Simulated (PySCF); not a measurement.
How PBE and PBE0 compare on the HOMO–LUMO gap of the Kohn–Sham levels of molecules with a metal or metalloid centre.

Values in eV, from PySCF. Where two bases are given, the first is that of PBE. PBE0 is a level with its own limits.

| system | basis | PBE | PBE0 | PBE − PBE0 |
|---|---|---|---|---|
| C[SiH](C)N[SiH3] singlet | def2-TZVP | 5.34 | 7.51 | -2.17 |
| O[Si](O)(O)[Ge]([Cl])([Cl])[Cl] singlet | def2-TZVP | 4.89 | 7.09 | -2.20 |
| Ga2(mu-NH2)2(Me)4 singlet | def2-SVP | 5.76 | 7.90 | -2.14 |
| C[SiH2]c1ccc([Si](Cl)(Cl)Cl)cc1 singlet | def2-SVP | 4.58 | 6.42 | -1.83 |
| Si(OH)2(OMe)(Ph) singlet | def2-SVP | 4.91 | 6.85 | -1.95 |
| C[Si](O)(O)C[CH2][GeH3] singlet | def2-SVP | 6.19 | 8.36 | -2.17 |
| N[SiH2][SiH2][SiH2]N singlet | def2-TZVP | 4.09 | 6.10 | -2.01 |
| Si(CF3)2(Cl)(Me) singlet | def2-TZVP | 6.68 | 9.19 | -2.51 |
| C[SiH](C)[Si](O)(O)O singlet | def2-SVP | 5.92 | 8.09 | -2.17 |
| F[SiH2][Si](Cl)(Cl)Cl singlet | def2-TZVP | 5.24 | 7.32 | -2.09 |
| Sn(H)(F) singlet | def2-TZVP | 2.34 | 4.15 | -1.81 |
| Sn(OMe)3(OSiH3) singlet | def2-SVP | 3.62 | 6.28 | -2.67 |
| Te(OMe)(SiH3) singlet | def2-TZVP | 2.46 | 4.39 | -1.93 |
| Bi(F)2(Me) singlet | def2-TZVP | 4.44 | 6.39 | -1.95 |
| Si(CF3)(Cl)(F)2 singlet | def2-TZVP | 7.78 | 10.36 | -2.58 |
| B(H)(F)(OH) singlet | def2-TZVP | 7.54 | 10.23 | -2.69 |
| O[Si](O)(O)S[SiH3] singlet | def2-TZVP | 5.42 | 7.52 | -2.10 |
| Ti(I)4 singlet | def2-TZVP | 2.35 | 4.11 | -1.76 |
| OB(O)[SiH2]Cl singlet | def2-TZVP | 5.39 | 7.57 | -2.18 |
| Al(OAc)(OH)2 singlet | def2-TZVP | 5.08 | 7.87 | -2.79 |
| F[SiH2][SiH2][SiH2]Cl singlet | def2-TZVP | 5.03 | 7.01 | -1.98 |
| F[SiH](F)[SiH2][GeH3] singlet | def2-TZVP | 5.45 | 7.39 | -1.94 |
| Cd(OH)(SiMe3) singlet | def2-TZVP | 3.06 | 4.80 | -1.74 |
| Ge(H)(F)2(Et) singlet | def2-TZVP | 7.13 | 9.50 | -2.37 |

The mean difference from PBE0 is -2.15 eV (median -2.12) and the mean absolute one 2.15 eV (median 2.12); PBE lies above in 0 and below in 24 of 24 cases. It is closest for Cd(OH)(SiMe3) singlet (-1.74), Ti(I)4 singlet (-1.76), Sn(H)(F) singlet (-1.81) and furthest off for Al(OAc)(OH)2 singlet (-2.79), B(H)(F)(OH) singlet (-2.69), Sn(OMe)3(OSiH3) singlet (-2.67).
